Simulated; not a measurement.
Final energies of RuH3 in kcal/mol relative to the state "doublet", each level at its own relaxed geometry (unnamed code in def2-TZVP with def2 ECPs; the program runs unrestricted). These are local relaxations, not a global search.

The multiplicity alone is fixed; the levels may sit in different spatial states of the open shells.

The structure taken as zero, at PBE0/def2-TZVP with def2 ECPs:

```xyz
4

Ru    -0.0058     0.0098    -0.5333
H      1.3875    -0.0446     0.1621
H     -0.6547     1.2175     0.2073
H     -0.7270    -1.1827     0.1638
```
Charge 0, spin multiplicity 2.

| state | ends at PBE0 as | PBE | r2SCAN | B3LYP (VWN5) | PBE0 |
|---|---|---|---|---|---|
| sextet | bonds of the start, trigonal planar (D3h) | 58.7 | 46.7 | 55.0 | 50.0 |
| doublet | bonds of the start, pyramidal, angles summing to 302° (C3v) | 0.0 | 0.0 | 0.0 | 0.0 |
| quartet | bonds of the start, planar with angles of 106°, 107° and 147° (C2v) | 25.6 | 21.5 | 23.1 | 21.7 |

Spin–orbit coupling is left out, which matters for heavy atoms.
